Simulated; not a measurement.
Two isomers of C2H5BO: A = `CC1BO1`, B = `OC1BC1`.

Calculated with an electronic-structure code (gas phase, PBE0-D4/def2-TZVP geometries, no zero-point term in ΔE). CCSD(T)/CBS is the MP2 limit (def2-TZVPP, def2-QZVPP) plus CCSD(T) − MP2 in def2-TZVPP, frozen cores. DFT in def2-TZVPP. B3LYP here is the variant with VWN-RPA as its local correlation; programs differ in this. Each species was taken in one conformer, which may not be the lowest.

(1) Which is lower in electronic energy at CCSD(T)/CBS, and by how much? (Estimate.)

(2) Give E(B) − E(A) in kJ/mol with CCSD(T)/def2-SVP, r2SCAN-D4, B2PLYP, PBE0-D4, CCSD(T)/def2-TZVPP, B3LYP-D4, PBE-D4. (Best estimate.)

(3) Does the order hold for the free energy at 298.15 K (harmonic terms from PBE0-D4)? (Best estimate.)

Largest T1 diagnostic: 0.015.

## Answers

(1) Computed: A, by 180.5 kJ/mol.

(2) Computed: CCSD(T)/def2-SVP 197.7, r2SCAN-D4 179.2, B2PLYP 184.2, PBE0-D4 171.2, CCSD(T)/def2-TZVPP 183.6, B3LYP-D4 179.4, PBE-D4 176.9. None reverses the order clearly.

(3) The calculation gave: Yes: G(B) − G(A) = +173.9 kJ/mol, for one conformer each.

At CCSD(T), def2-SVP lies +17.2 kJ/mol from the extrapolated value and def2-TZVPP +3.1 kJ/mol. From BLYP to BHLYP (50 % exact exchange), in def2-TZVPP and without D4, E(B) − E(A) moves by −10.6 kJ/mol.

Wall times of runs on species here (9 atoms): PBE-D4/def2-TZVPP single point (2 runs), 1.9 to 2.6 s each; B3LYP-D4/def2-TZVPP single point (2 runs), 2.7 to 3.5 s each; MP2/def2-QZVPP single point (2 runs), 13 to 25 s each; PBE0-D4/def2-TZVP vibrational analysis (2 runs), 78 s to 1.7 min each. They ran on 2 threads of Arm Neoverse V1 or Arm Neoverse V2. The hosts were shared, and the program was a development build.
